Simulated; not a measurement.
The structure below was handed to an optimiser as a first guess. [Ti(OH)4]+, multiplicity 4.

```xyz
9

Ti     0.0187    -0.1068    -0.0254
O      1.3766    -0.3586    -1.1118
H      2.3029    -0.1816    -1.2235
O      0.4882     0.0387     1.6442
H      0.5632     0.8194     2.1787
O     -0.7034     1.4375    -0.4620
H     -1.2898     1.5502    -1.2691
O     -1.1770    -1.3293    -0.2058
H     -1.5793    -1.8695     0.4746
```
Charge +1, spin multiplicity 4.

Level of theory: PBE0/def2-TZVP, unrestricted as run.

After 34 energy evaluations the energy has fallen by 293.6 kJ/mol and the intended bonds are there, in a shape that is four-coordinate with largest angles of 131° and 131°. The end point (S4): minimum.

Final distances Ti1–O2 1.914 Å, Ti1–O4 1.914 Å, Ti1–O6 1.914 Å, Ti1–O8 1.914 Å; angles at Ti1 71, 71, 131, 131, 131, 131°.

At this level the state lies 322.7 kJ/mol above the end found at multiplicity 2. At the end point <S²> = 3.78. Bonds are judged by distance (1.2 times the sum of covalent radii, 1.32 for bridging hydrogen, 1.5 where pieces are held stiffly; atoms across a flat four-ring of two O, N, S or halogen bridges, and doubly bridged s-block atoms, are not joined).
